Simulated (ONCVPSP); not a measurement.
Logarithmic derivatives: gold, ONCV

```
Element                 : Au
Generator               : ONCVPSP 4.0.1
Type                    : optimised norm-conserving Vanderbilt (ONCV)
Functional              : PBE
Relativity              : scalar-relativistic
Frozen core             : [Xe] 4f14
Valence charge          : 11
Reference configuration : 5d10 6s0.75 6p0.25
Partial waves           : 6s: rc 2.55 bohr, ncon 4, nbas 7, qcut 2.2 1/bohr, 2 projectors, debl 0.4 Ha; 6p: rc 2.60 bohr, ncon 4, nbas 8, qcut 3.8 1/bohr, 2 projectors, debl 3.8 Ha; 5d: rc 2.20 bohr, ncon 3, nbas 8, qcut 7.2 1/bohr, 2 projectors, debl 2.9 Ha
Local potential         : polynomial inside 1.70 bohr (lpopt 1, dvloc0 4 Ha)
Core correction         : none
```

The phase is arctan(r·R′/R) of the radial function R(r), unwrapped; energies in Ha, scanned from -2 to 5 Ha. A pole is an energy at which the radial function vanishes at the test radius. The pseudo phase is shifted by a multiple of π to meet the all-electron one at the reference energy, and phase errors are pseudo minus all-electron; the curves can meet again beyond the range given. Levels narrower than the energy grid can be missing from the lists of poles.

```json
{"channel": "s", "radius (bohr)": "2.59", "reference energy (Ha)": "-0.23", "poles, all-electron": "0.76", "poles, pseudo": "0.76, 3.22", "unbroken range about the reference energy with phases within 0.05 rad": "below 2.1", "phase error 1 Ha above the reference energy (rad)": "-0.000"}
{"channel": "p", "radius (bohr)": "2.63", "reference energy (Ha)": "-0.04", "poles, all-electron": "1.52", "poles, pseudo": "1.47, 4.94", "unbroken range about the reference energy with phases within 0.05 rad": "below 3.2", "phase error 1 Ha above the reference energy (rad)": "-0.007"}
{"channel": "d", "radius (bohr)": "2.23", "reference energy (Ha)": "-0.27", "poles, all-electron": "0.09, 4.67", "poles, pseudo": "0.09, 4.68", "unbroken range about the reference energy with phases within 0.05 rad": "the whole range", "phase error 1 Ha above the reference energy (rad)": "+0.000"}
```

Note: no bound ghost flagged; GHOST(+) flagged for s at 86.0 eV.

Phases in the p channel:

```tsv
E (Ha)	all-electron	pseudo
-1.98	1.348	1.318
-1.62	1.294	1.281
-1.26	1.233	1.223
-0.90	1.131	1.123
-0.54	0.915	0.909
-0.18	0.277	0.275
0.18	-0.817	-0.819
0.54	-1.258	-1.264
0.90	-1.428	-1.435
1.26	-1.521	-1.529
1.62	-1.587	-1.597
1.98	-1.647	-1.660
2.34	-1.718	-1.733
2.70	-1.827	-1.849
3.06	-2.084	-2.122
3.42	-3.141	-3.183
3.78	-4.197	-4.197
4.14	-4.450	-4.458
4.50	-4.550	-4.574
4.86	-4.606	-4.675
```

Run time: the ONCVPSP run behind this took 4.8 s of wall time on one thread (processor not recorded).
